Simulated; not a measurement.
Reaction (ligand exchange at a B–C bond): `BCB(B)F` + `N=C(O)Cl` → `BOC(=N)Cl` + `BB(C)F`

Isolated molecules relaxed with PBE0-D4/def2-TZVP; ΔE leaves out vibrations. CCSD(T)/CBS adds triple-zeta CCSD(T) − MP2 to the extrapolated MP2 energy (def2 sets, frozen cores). DFT in def2-TZVPP. Each species was taken in one conformer, which may not be the lowest.

```tsv
species	BLYP-D4 energy (Eh)
`BCB(B)F`	-216.12532
`N=C(O)Cl`	-629.53859
`BOC(=N)Cl`	-654.99770
`BB(C)F`	-190.69961
```

(1) Work out ΔE.

(2) What do rigid-rotor, harmonic-oscillator terms from PBE0-D4/def2-TZVP frequencies (298.15 K, 1 bar) make of the CCSD(T)/CBS value? (Best estimate.)

Largest T1 diagnostic among the species: 0.014.

Answers

(1) ΔE = (-654.99770) + (-190.69961) − (-216.12532) − (-629.53859) = -0.03340 Eh = -87.7 kJ/mol. CCSD(T)/CBS gives -86.1 kJ/mol.

(2) The program gave: ΔZPE = -1.3 kJ/mol, ΔH = -87.0 kJ/mol, ΔS = 6 J/(mol·K), ΔG = -88.7 kJ/mol. Modes under 50 cm⁻¹ make the entropy rough.

Leaving LDA and LC-ωPBE aside and taking each functional with its dispersion term where it has one, the values, not all of them listed here, spread over 16.0 kJ/mol, from CAM-B3LYP-D4 to revPBE-D4. From BLYP to BHLYP (50 % exact exchange), in def2-TZVPP and without D4, ΔE moves by −3.1 kJ/mol. In def2-TZVPP, CCSD(T) changes the Hartree–Fock value by +6.3 kJ/mol (the triples alone add +0.6 kJ/mol) and MP2 changes it by +8.7 kJ/mol.

Wall times of runs on species here (6 to 11 atoms): revPBE-D4/def2-TZVPP single point (4 runs), 1.7 to 4.2 s each; LC-wPBE/def2-TZVPP single point (4 runs), 1.8 to 5.5 s each; B3LYP-D4/def2-TZVPP single point (4 runs), 2.7 to 9 s each; PBE0-D4/def2-TZVP vibrational analysis (4 runs), 58 s to 3.9 min each. They ran on 2 threads of various AMD EPYC and Arm Neoverse processors. The hosts were shared, so the times are rough. The program was a development build.
